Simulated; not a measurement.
Consider the formal exchange of groups at the Si–C bond: `B[SiH2]CB[SiH3]` + `C[SiH2]F` → `B[SiH2][SiH](C)F` + `CB[SiH3]`.

Isolated molecules relaxed with PBE0-D4/def2-TZVP; ΔE leaves out vibrations. CBS: MP2 limit from def2 TZ/QZ plus the TZ coupled-cluster correction, frozen cores. One conformer a species, not always the lowest. Close contacts that the SMILES don't draw, and that count in the energies: H···B 1.28 Å in `B[SiH2]CB[SiH3]`.

Is it downhill or uphill in electronic energy at CCSD(T)/CBS, and by how much? (Best estimate.)

The calculation gave: Uphill: ΔE = +59.8 kJ/mol.

What do these levels give: HF/def2-TZVPP, HF/def2-QZVPP, MP2/def2-QZVPP, HF/CBS(def2), MP2/CBS(def2), CCSD/CBS(def2)? (An estimate is asked.)

The calculation gave: HF/def2-TZVPP -38.7, HF/def2-QZVPP -37.6, MP2/def2-QZVPP 80.7, HF/CBS(def2) -37.4, MP2/CBS(def2) 81.7, CCSD/CBS(def2) 44.9 kJ/mol.

Largest T1 diagnostic among the species: 0.014.

In def2-TZVPP, CCSD(T) changes the Hartree–Fock value by +95.3 kJ/mol (the triples alone add +14.9 kJ/mol) and MP2 changes it by +117.1 kJ/mol. From PBE to PBE0 (25 % exact exchange), in def2-TZVPP and without D4, ΔE moves by −4.7 kJ/mol. The D4 term adds +13.6 kJ/mol with B3LYP and +6.7 kJ/mol with PBE0; it sums over pairs of atoms, weighted by their polarisabilities, and B3LYP, whose exchange is more repulsive, gets the larger term.

B3LYP here is the variant with VWN-RPA as its local correlation; programs differ in this.

Wall-clock times of runs on species here (8 to 15 atoms): PBE0-D4/def2-TZVPP single point (4 runs), 2.1 to 3.1 s each on 2 to 4 threads; CCSD(T)/def2-TZVPP single point (4 runs), 1.9 s to 3.6 min each on 2 to 4 threads, plus one NVIDIA H100 GPU for one of the runs. They ran on various AMD EPYC and Intel Xeon processors (where recorded). Some hosts and some GPUs were shared, and the program was a development build.
